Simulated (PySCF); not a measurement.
Ranking problems on computed properties.

All species are isolated and taken at one optimised geometry (atoms past krypton carry core potentials, spin–orbit coupling is left out). Electronic properties by PySCF.

The conformers computed, where there is a choice (atom-mapped SMILES and torsion angles):
- `[CH3:1]/[CH:2]=[C:3](\[CH3:4])[CH2:5][O:6][CH3:7]`: C2–C3–C5–O6 -127°, C3–C5–O6–C7 69°
- `[CH3:1][CH2:2][C@@H:3]([CH3:4])[C:5]([CH3:6])=[O:7]`: C1–C2–C3–C4 174°, C2–C3–C5–C6 144°
- `[CH3:1][CH2:2][CH2:3][CH2:4][C:5]([CH3:6])=[O:7]`: C1–C2–C3–C4 180°, C2–C3–C4–C5 180°, C3–C4–C5–C6 180°
- `[CH3:1][CH2:2][O:3][Si@@:4]([CH3:5])([SiH3:6])[PH2:7]`: C1–C2–O3–Si4 172°, C2–O3–Si4–C5 58°, H–P7–Si4–O3 -84°, H–P7–Si4–O3 -178°
- `[CH3:1][O:2][Si@@:3]([CH3:4])([PH2:5])[SiH2:6][CH3:7]`: C1–O2–Si3–C4 70°, O2–Si3–Si6–C7 -172°, H–P5–Si3–O2 174°, H–P5–Si3–O2 80°
- `[CH2:1]=[N:2][SiH2:3][CH3:4]`: C1–N2–Si3–C4 122°
- `[CH3:1][CH2:2][Si@@:3]([SiH3:4])([PH2:5])[O:6][CH3:7]`: C1–C2–Si3–Si4 -60°, C2–Si3–O6–C7 72°, H–P5–Si3–C2 -76°, H–P5–Si3–C2 -170°
- `[CH3:1][CH2:2][CH2:3][Si@H:4]([PH2:5])[O:6][SiH3:7]`: C1–C2–C3–Si4 -179°, C2–C3–Si4–P5 -58°, C3–Si4–O6–Si7 102°, H–P5–Si4–C3 -167°, H–P5–Si4–C3 -72°

(1) Rank by lowest singlet excitation, lowest first (TDDFT wB97X-D/def2-SVPD at PBE0-D3(BJ)/def2-SVP geometries).
A. `[SnH2]([CH3])[NH]C`
B. `CC(C)(C)Br`
C. `C/C=C(\C)COC`
D. `B(Cl)(Cl)O`
E. `CC[C@@H](C)C(C)=O`

(2) By how much do the two ends of that ranking differ?

(3) Rank by HOMO–LUMO gap, highest first (wB97X-D/def2-SVPD at PBE0-D3(BJ)/def2-SVP geometries).
A. `[H][Sn]([H])([H])[NH]CC` (SnH3(NHEt))
B. `[H][Sn]([H])([CH3])[NH]C` (SnH2Me(NHMe))
C. `CC[C@@H](C)C(C)=O` (3-methyl-2-pentanone)
D. `C[Si](C)(C)[Sn]([Cl])([Cl])[Cl]` (SnCl3(SiMe3))
E. `CCCCC(C)=O` (2-hexanone)

(4) By how much do the two ends of that ranking differ?

(5) Rank by static isotropic polarisability, highest first (wB97X-D/def2-SVPD at PBE0-D3(BJ)/def2-SVP geometries).
A. `C[NH][SnH2][CH3]`
B. `OB(Cl)Cl`
C. `C/C(=C\C)COC`
D. `CB(C)F`
E. `C[Si](C)(C)[Sn]([Cl])([Cl])[Cl]`

(6) Give the two extremes of that set as polarisability volumes in Å³.

(7) Rank by electronic spatial extent ⟨r²⟩ about the centre of nuclear charge, lowest first (PBE0/def2-SVPD at PBE0-D3(BJ)/def2-SVP geometries).
A. `CCO[Si@@](C)([SiH3])P`
B. `[CH3][Zn][Cl]`
C. `C=N[SiH2]C`
D. `CO[Si@@](C)(P)[SiH2]C`

(8) Rank by HOMO energy, highest first (wB97X-D/def2-SVPD at PBE0-D3(BJ)/def2-SVP geometries).
A. `[H][Sn]([H])([H])[NH]CC`
B. `OB(Cl)Cl`
C. `C[Si](C)(C)[Sn]([Cl])([Cl])[Cl]`
D. `CC[C@@H](C)C(C)=O`
E. `[NH]([SnH2][CH3])C`
F. `CB(C)F`
G. `C/C=C(\C)COC`

(9) Rank by dipole moment, lowest first (PBE0/def2-SVPD at PBE0-D3(BJ)/def2-SVP geometries).
A. `CCO[Si@@](C)([SiH3])P`
B. `[CH3][Zn][Cl]`
C. `P[Si@@](CC)([SiH3])OC`
D. `CCC[Si@H](P)O[SiH3]`
E. `CO[Si@@](C)(P)[SiH2]C`

(10) By how much do the two ends of that ranking differ?

## Answers

(1) E (4.44 eV), A (5.52 eV), B (6.02 eV), C (6.94 eV), D (7.16 eV).

(2) By 2.72 eV, between `OB(Cl)Cl` and `CC[C@@H](C)C(C)=O`.

(3) E (10.62 eV), C (10.48 eV), B (10.01 eV), A (9.91 eV), D (9.51 eV).

(4) By 1.11 eV, between `CCCCC(C)=O` and `C[Si](C)(C)[Sn]([Cl])([Cl])[Cl]`.

(5) E (147.5 au), C (80.4 au), A (76.0 au), B (45.0 au), D (40.1 au).

(6) `CB(C)F`: 5.94 Å³; `C[Si](C)(C)[Sn]([Cl])([Cl])[Cl]`: 21.85 Å³.

(7) C (467 bohr²), B (481 bohr²), D (1673 bohr²), A (1791 bohr²).

(8) E (-8.18 eV), A (-8.32 eV), G (-8.77 eV), D (-9.08 eV), C (-9.84 eV), F (-10.67 eV), B (-11.07 eV).

(9) D (0.83 D), A (1.24 D), C (1.66 D), E (1.93 D), B (2.63 D).

(10) By 1.80 D, between `[CH3][Zn][Cl]` and `CCC[Si@H](P)O[SiH3]`.

Wall times: TDDFT wB97X-D/def2-SVPD (9 runs, 5 to 19 atoms), 5.5 s to 2.8 min each; TDDFT PBE0/def2-SVPD (6 runs, 6 to 20 atoms), 7.1 s to 8.3 min each. They ran on one thread of various AMD EPYC, Arm Neoverse and Intel Xeon processors (where recorded). Each time covers all that its run computed. Some hosts were shared, so the times are rough.
